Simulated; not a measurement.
Calculated with an electronic-structure code (gas phase, PBE0-D4/def2-TZVP geometries, no zero-point term in ΔE). CBS: MP2 limit from def2 TZ/QZ plus the TZ coupled-cluster correction, frozen cores. This one scheme is used for every species. Functionals use def2-TZVPP. For Ge outer-core shells are correlated without core-valence functions, which leaves a few kJ/mol of doubt a bond. Scalar relativity is left out up to krypton. Each species was taken in one conformer, which may not be the lowest.

`FB(Cl)Cl` + `[CH3][GeH]([F])[N]=C=O` → `O=C=NB(F)Cl` + `[CH3][GeH]([F])[Cl]`  (redistribution)

**Question.** Is it downhill or uphill in electronic energy at CCSD(T)/CBS, and by how much? (Estimate.)

**Answer.** The program gave: Downhill: ΔE = -46.2 kJ/mol.

**Question.** What do these levels give: B97M-V, CAM-B3LYP, HF/def2-SVP, CCSD/def2-TZVPP, CCSD(T)/def2-TZVPP, MP2/def2-QZVPP? (An estimate is asked.)

**Answer.** The program gave: B97M-V -54.2, CAM-B3LYP -52.7, HF/def2-SVP -53.8, CCSD/def2-TZVPP -44.5, CCSD(T)/def2-TZVPP -43.3, MP2/def2-QZVPP -44.2 kJ/mol.

Largest T1 diagnostic among the species: 0.015.

At CCSD(T), def2-SVP lies +5.1 kJ/mol from the extrapolated value and def2-TZVPP +2.8 kJ/mol. Leaving LDA and LC-ωPBE aside and taking each functional with its dispersion term where it has one, the values, not all of them listed here, spread over 6.8 kJ/mol, from BHLYP-D4 to PBE-QIDH.

Wall times of runs on species here (4 to 10 atoms): LC-wPBE/def2-TZVPP single point, 0.95 s on 4 threads; CCSD(T)/def2-SVP single point (4 runs), 0.45 to 15 s each on 2 to 4 threads; CCSD(T)/def2-QZVPP single point, 33 s on 4 threads; CCSD(T)/def2-TZVPP single point (4 runs), 3.9 s to 6.2 min each on 2 to 4 threads. They ran on Arm Neoverse V1 or Arm Neoverse V2 (where recorded). Some hosts were shared, and the program was a development build.
